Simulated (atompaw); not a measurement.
**Logarithmic derivatives: Np (Z = 93), PAW (atompaw)**

| Quantity | Value |
| --- | --- |
| Element | Np (Z = 93) |
| Generator | atompaw 4.2.0.5 |
| Type | PAW |
| Functional | PBE |
| Relativity | scalar-relativistic |
| Frozen core | [Xe] 4f14 5d10 |
| Valence charge | 15 |
| Reference configuration | 5f3 6s2 6p6 6d2 7s2 7p0 |
| Partial waves | 6s (bound): rc 2.70 bohr; 7s (bound): rc 3.00 bohr; 6p (bound): rc 2.00 bohr; 7p (bound, empty): rc 3.00 bohr; 6d (bound): rc 3.00 bohr; 6d channel at 1.1 Ry: rc 3.00 bohr; 5f (bound): rc 1.10 bohr; 5f channel at 0.2 Ry: rc 1.10 bohr |
| Local potential | bessel scheme, radius 2.80 bohr |
| Core correction | smooth core density matched at 2.90 bohr |
| Augmentation charge | gaussian compensation charge, radius 2.65 bohr; PAW radius 3.00 bohr; waves and projectors: custom polynom vanderbiltortho |

The phase is arctan(r·u′/u) with u = r·R(r), unwrapped; energies in Ry, scanned from -6 to 5 Ry. A pole is an energy at which the radial function vanishes at the test radius. The pseudo phase is shifted by a multiple of π to meet the all-electron one at the reference energy, and phase errors are pseudo minus all-electron; the curves can meet again beyond the range given. Levels narrower than the energy grid can be missing from the lists of poles.

```json
{"channel": "s", "radius (bohr)": "3.02", "reference energy (Ry)": "-0.34", "poles, all-electron": "-3.84, 2.21", "poles, pseudo": "-3.84, 2.12", "unbroken range about the reference energy with phases within 0.05 rad": "below 3.7", "phase error 1 Ry above the reference energy (rad)": "-0.003"}
{"channel": "p", "radius (bohr)": "3.02", "reference energy (Ry)": "-0.09", "poles, all-electron": "-1.73, 3.99", "poles, pseudo": "-1.73, 3.97", "unbroken range about the reference energy with phases within 0.05 rad": "the whole range", "phase error 1 Ry above the reference energy (rad)": "-0.000"}
{"channel": "d", "radius (bohr)": "3.02", "reference energy (Ry)": "-0.23", "poles, all-electron": "0.68", "poles, pseudo": "0.68", "unbroken range about the reference energy with phases within 0.05 rad": "the whole range", "phase error 1 Ry above the reference energy (rad)": "+0.000"}
{"channel": "f", "radius (bohr)": "3.02", "reference energy (Ry)": "-0.55", "poles, all-electron": "-0.47, 3.70", "poles, pseudo": "-0.47, 3.86", "unbroken range about the reference energy with phases within 0.05 rad": "the whole range", "phase error 1 Ry above the reference energy (rad)": "+0.000"}
```

Phases in the s channel:

```json
{"E (Ry)": "-6.00", "all-electron": "1.419", "pseudo": "1.419"}
{"E (Ry)": "-5.52", "all-electron": "1.409", "pseudo": "1.409"}
{"E (Ry)": "-5.04", "all-electron": "1.397", "pseudo": "1.397"}
{"E (Ry)": "-4.56", "all-electron": "1.377", "pseudo": "1.376"}
{"E (Ry)": "-4.08", "all-electron": "1.290", "pseudo": "1.290"}
{"E (Ry)": "-3.60", "all-electron": "-1.720", "pseudo": "-1.720"}
{"E (Ry)": "-3.12", "all-electron": "-1.767", "pseudo": "-1.768"}
{"E (Ry)": "-2.64", "all-electron": "-1.800", "pseudo": "-1.800"}
{"E (Ry)": "-2.16", "all-electron": "-1.839", "pseudo": "-1.840"}
{"E (Ry)": "-1.68", "all-electron": "-1.897", "pseudo": "-1.898"}
{"E (Ry)": "-1.20", "all-electron": "-1.998", "pseudo": "-1.998"}
{"E (Ry)": "-0.72", "all-electron": "-2.223", "pseudo": "-2.224"}
{"E (Ry)": "-0.24", "all-electron": "-2.935", "pseudo": "-2.935"}
{"E (Ry)": "0.24", "all-electron": "-4.039", "pseudo": "-4.041"}
{"E (Ry)": "0.72", "all-electron": "-4.428", "pseudo": "-4.431"}
{"E (Ry)": "1.20", "all-electron": "-4.576", "pseudo": "-4.580"}
{"E (Ry)": "1.68", "all-electron": "-4.655", "pseudo": "-4.661"}
{"E (Ry)": "2.16", "all-electron": "-4.708", "pseudo": "-4.716"}
{"E (Ry)": "2.64", "all-electron": "-4.750", "pseudo": "-4.763"}
{"E (Ry)": "3.12", "all-electron": "-4.788", "pseudo": "-4.810"}
{"E (Ry)": "3.60", "all-electron": "-4.829", "pseudo": "-4.869"}
{"E (Ry)": "4.08", "all-electron": "-4.880", "pseudo": "-4.969"}
{"E (Ry)": "4.56", "all-electron": "-4.955", "pseudo": "-5.232"}
```

The atompaw run behind this took 25 s on one thread (processor not recorded).
